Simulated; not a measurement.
C$_{8}$H$_{9}$, charge +1, singlet, at a GFN2-xTB geometry (a state made from the parent by changing its charge); PBE0/STO-3G run with an electronic-structure code.

The program was given this input:
Input:
```yaml
crystal:
  periodic: [false, false, false]
  atoms:
    - {symbol: C, position_ang: [-2.84464279, 0.04649701, 0.04060644]}
    - {symbol: C, position_ang: [-1.48483725, 0.02225562, 0.02242319]}
    - {symbol: C, position_ang: [-0.76721335, -1.12416684, -0.46941049]}
    - {symbol: C, position_ang: [0.59476820, -1.13705917, -0.48473511]}
    - {symbol: C, position_ang: [1.33864793, -0.02942992, -0.01831570]}
    - {symbol: C, position_ang: [2.80491693, -0.04042694, -0.03932069]}
    - {symbol: C, position_ang: [0.64740215, 1.10710817, 0.46627047]}
    - {symbol: C, position_ang: [-0.71265377, 1.14338300, 0.49109166]}
    - {symbol: H, position_ang: [-3.42911114, -0.79014362, -0.31122033]}
    - {symbol: H, position_ang: [-3.38924429, 0.90372228, 0.40659655]}
    - {symbol: H, position_ang: [-1.33265729, -1.97290228, -0.82446482]}
    - {symbol: H, position_ang: [1.12585374, -2.00167110, -0.85463579]}
    - {symbol: H, position_ang: [3.21163936, -1.01549099, -0.29212431]}
    - {symbol: H, position_ang: [3.20888197, 0.29839456, 0.91641367]}
    - {symbol: H, position_ang: [3.16210023, 0.68717761, -0.77495889]}
    - {symbol: H, position_ang: [1.22144110, 1.95096191, 0.82007961]}
    - {symbol: H, position_ang: [-1.23723184, 2.01098602, 0.86265594]}
basis:
  gaussian:
    orbitals: STO-3G
hamiltonian:
  xc: pbe0
total_charge: 1
```

It wrote (shortened):

```
Functional definition: PBE0
689 factors; integrals over basis functions are off by at most 4.1e-5 eV
mean field evaluation 1: about -8323.6930 eV, gradient 1.5e1 eV
mean field evaluation 2: about -8321.7390 eV, gradient 2.8e1 eV
mean field evaluation 4: about -8324.5574 eV, gradient 1.8e0 eV
mean field evaluation 8: about -8324.4423 eV, gradient 6.1e-2 eV
mean field evaluation 16: about -8324.4423 eV, gradient 1.4e-5 eV
mean field -8324.44228997 eV, -305.9176116469 hartree, gradient 1.4e-5 eV, S^2 0.000000; 0 other end points of the search recorded, 0 dependent functions left out
reference -8324.44231389 eV, -305.9176125259 hartree; 28, 28 occupied and 21, 21 virtual orbitals, 689 factors
Total energy: -8324.44231389 eV, -305.9176125259 hartree
```
